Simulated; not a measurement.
Reaction (redistribution): `C[Si](C)(C)[Al]([F])[F]` + `[F][Al]([Cl])[Br]` → `[F][Al]([F])[Br]` + `C[Si](C)(C)[Al]([F])[Cl]`

Computed with an electronic-structure code on PBE0-D4/def2-TZVP structures; ΔE is electronic, products minus reactants. CBS: MP2 limit from def2 TZ/QZ plus the TZ coupled-cluster correction, frozen cores. Functionals use def2-TZVPP. B3LYP here is the variant with VWN-RPA as its local correlation; programs differ in this. HSE06 is defined as in plane-wave codes. For Br outer-core shells are correlated without core-valence functions, which leaves a few kJ/mol of doubt a bond. Scalar relativity is left out up to krypton. One conformer a species, not always the lowest.

```json
{"level": "LDA (SPW92)", "ΔE (kcal/mol)": "0.6", "difference from CCSD(T)/CBS": "0.5"}
{"level": "B97M-V", "ΔE (kcal/mol)": "0.3", "difference from CCSD(T)/CBS": "0.2"}
{"level": "HSE06-D4", "ΔE (kcal/mol)": "0.2", "difference from CCSD(T)/CBS": "0.1"}
{"level": "CAM-B3LYP-D4", "ΔE (kcal/mol)": "0.5", "difference from CCSD(T)/CBS": "0.4"}
{"level": "ωB97X-V", "ΔE (kcal/mol)": "0.3", "difference from CCSD(T)/CBS": "0.2"}
{"level": "revPBE", "ΔE (kcal/mol)": "0.5", "difference from CCSD(T)/CBS": "0.4"}
{"level": "BLYP", "ΔE (kcal/mol)": "0.6", "difference from CCSD(T)/CBS": "0.5"}
{"level": "r2SCAN", "ΔE (kcal/mol)": "0.2", "difference from CCSD(T)/CBS": "0.1"}
{"level": "PBE0", "ΔE (kcal/mol)": "0.4", "difference from CCSD(T)/CBS": "0.3"}
{"level": "B3LYP", "ΔE (kcal/mol)": "0.5", "difference from CCSD(T)/CBS": "0.4"}
{"level": "HSE06", "ΔE (kcal/mol)": "0.4", "difference from CCSD(T)/CBS": "0.3"}
{"level": "BHLYP", "ΔE (kcal/mol)": "0.4", "difference from CCSD(T)/CBS": "0.3"}
{"level": "CAM-B3LYP", "ΔE (kcal/mol)": "0.6", "difference from CCSD(T)/CBS": "0.5"}
{"level": "LC-ωPBE", "ΔE (kcal/mol)": "0.6", "difference from CCSD(T)/CBS": "0.5"}
{"level": "SCS-MP2/def2-QZVPP", "ΔE (kcal/mol)": "0.1", "difference from CCSD(T)/CBS": "0.0"}
{"level": "MP2/CBS(def2)", "ΔE (kcal/mol)": "0.1", "difference from CCSD(T)/CBS": "0.0"}
{"level": "CCSD(T)/CBS", "ΔE (kcal/mol)": "0.1", "difference from CCSD(T)/CBS": "0"}
```

Largest T1 diagnostic among the species: 0.012.

Leaving LDA and LC-ωPBE aside and taking each functional with its dispersion term where it has one, the values, not all of them listed here, spread over 0.4 kcal/mol, from r2SCAN0-D4 to BLYP-D4.

CCSD(T)/CBS has its own doubt, a few kJ/mol and more with outer-core shells, so smaller differences from it don't rank the levels.

Wall times of runs on species here (4 to 16 atoms): BLYP-D4/def2-TZVPP single point (4 runs), 1.2 to 2.7 s each on 2 threads, plus one NVIDIA H100 GPU for 2 of the runs; B3LYP-D4/def2-TZVPP single point (4 runs), 2.4 to 7 s each on 2 threads, plus one NVIDIA H100 GPU for 2 of the runs; LC-wPBE/def2-TZVPP single point (2 runs), 2.5 to 7.5 s each on one NVIDIA H100 GPU, with 2 threads; PBE0-D4/def2-TZVP vibrational analysis (4 runs), 28 s to 2.3 min each on 2 threads, plus one NVIDIA H100 GPU for 2 of the runs. The processor was AMD EPYC 7R13 (where recorded). Some hosts and some GPUs were shared, and the program was a development build.
